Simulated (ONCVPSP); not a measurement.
thorium (Th) ONCV: all-electron and pseudo phase curves

```
Element                 : thorium (Th)
Generator               : ONCVPSP 4.0.1
Type                    : optimised norm-conserving Vanderbilt (ONCV)
Functional              : PBEsol
Relativity              : scalar-relativistic
Frozen core             : [Xe] 4f14 5d10
Valence charge          : 12
Reference configuration : 6s2 6p6 6d2 7s1.75 (charge +0.25)
Partial waves           : 6s+7s: rc 2.30 bohr, ncon 4, nbas 8, qcut 5.1 1/bohr, 2 projectors; 6p: rc 3.00 bohr, ncon 5, nbas 8, qcut 4.1 1/bohr, 1 projector; 6d: rc 4.00 bohr, ncon 4, nbas 9, qcut 4.3 1/bohr, 1 projector; f scattering state at 0.27 Ha: rc 3.35 bohr, ncon 4, nbas 7, qcut 3.3 1/bohr, 2 projectors, debl 1.4 Ha
Local potential         : polynomial inside 2.00 bohr (lpopt 5, dvloc0 2 Ha)
Core correction         : Teter function, fcfact 5.75, rcfact 1.7
```

In the f channel the program set the typed energies aside and used -0.193, 1.207 Ha.

The phase is arctan(r·R′/R) of the radial function R(r), unwrapped; energies in Ha, scanned from -3 to 5 Ha. A pole is an energy at which the radial function vanishes at the test radius. The pseudo phase is shifted by a multiple of π to meet the all-electron one at the reference energy, and phase errors are pseudo minus all-electron; the curves can meet again beyond the range given. Levels narrower than the energy grid can be missing from the lists of poles.

```csv
channel,radius (bohr),reference energy (Ha),"poles, all-electron","poles, pseudo",unbroken range about the reference energy with phases within 0.05 rad,phase error 1 Ha above the reference energy (rad)
s,2.34,-0.21,"-1.43, 3.82","-1.43, 3.43",below 3.8,-0.008
p,3.05,-0.91,"-0.78, 2.09","-0.78, 1.43, 3.91",below -0.1,-0.121
d,4.06,-0.16,"-0.02, 1.44, 3.76","-0.02, 1.29, 2.98",below 0.4,-0.041
f,3.39,-0.19,"-0.15, 1.44, 4.03","-0.15, 1.45",below 2.1,+0.004
```

Note: no bound ghost flagged; GHOST(+) flagged for s at 120.7 eV.

Phases in the d channel:

```
E (Ha)  all-electron   pseudo
 -2.98         1.456    1.456
 -2.54         1.444    1.444
 -2.10         1.429    1.429
 -1.66         1.406    1.406
 -1.22         1.369    1.369
 -0.78         1.286    1.285
 -0.34         0.672    0.670
  0.10        -1.720   -1.724
  0.54        -3.477   -3.671
  0.98        -4.566   -4.598
  1.42        -4.708   -4.750
  1.86        -4.817   -5.063
  2.30        -5.285   -7.651
  2.74        -7.619   -7.813
  3.18        -7.780   -7.885
  3.62        -7.839   -7.992
  4.06        -7.885   -9.781
  4.50        -7.949  -10.864
  4.94        -8.197  -10.948
```

Time and hardware: the ONCVPSP run behind this needed 5.3 s on one thread (processor not recorded).
